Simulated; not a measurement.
All-electron atom: Pr IV in [Xe] 4f2. All-electron calculation, Dirac Kohn-Sham, PBE, spin-unpolarised, spherical densities, point nucleus; open shells are shared between the two j in proportion to 2j + 1. Program: a radial shooting solver on a logarithmic mesh with Libxc functionals.

Normalised radial functions P(r) = r R(r) (large component), r in bohr:

r	5p3/2	4f5/2	4f7/2
0.001308	0.0008	0.0000	0.0000
0.001744	0.0014	0.0000	0.0000
0.002326	0.0025	0.0000	0.0000
0.003128	0.0043	0.0000	0.0000
0.004171	0.0073	0.0000	0.0000
0.005564	0.0123	0.0000	0.0000
0.007421	0.0204	0.0000	0.0000
0.009897	0.0333	0.0000	0.0000
0.0132	0.0529	0.0001	0.0000
0.01761	0.0811	0.0001	0.0001
0.02348	0.1185	0.0004	0.0004
0.03157	0.1631	0.0012	0.0011
0.04211	0.2013	0.0032	0.0030
0.05616	0.2121	0.0083	0.0079
0.07491	0.1650	0.0205	0.0197
0.09991	0.0384	0.0478	0.0462
0.1333	-0.1463	0.1034	0.1007
0.1777	-0.2938	0.2051	0.2006
0.237	-0.2632	0.3664	0.3599
0.3187	0.0164	0.5870	0.5788
0.4251	0.3626	0.8102	0.8017
0.5669	0.4492	0.9651	0.9583
0.7562	0.0983	0.9812	0.9778
1.009	-0.4748	0.8564	0.8570
1.345	-0.8597	0.6494	0.6532
1.794	-0.8324	0.4228	0.4280
2.393	-0.5171	0.2269	0.2316
3.217	-0.2004	0.0927	0.0957
4.291	-0.0464	0.0272	0.0285
5.723	-0.0054	0.0048	0.0051
7.633	-0.0003	0.0004	0.0005

5p3/2: eigenvalue -46.043 eV, 3 radial nodes at r = 0.107, 0.315, 0.796 bohr, <r> = 1.70 bohr, 90 % of the charge inside 2.46 bohr. 4f5/2: eigenvalue -29.996 eV, 0 radial nodes, <r> = 1.01 bohr, 90 % of the charge inside 1.72 bohr. 4f7/2: eigenvalue -29.596 eV, 0 radial nodes, <r> = 1.02 bohr, 90 % of the charge inside 1.73 bohr.

Run time: the run behind this took 0.19 s of wall time on one thread of Intel Xeon Platinum 8488C. The host was shared with other jobs.
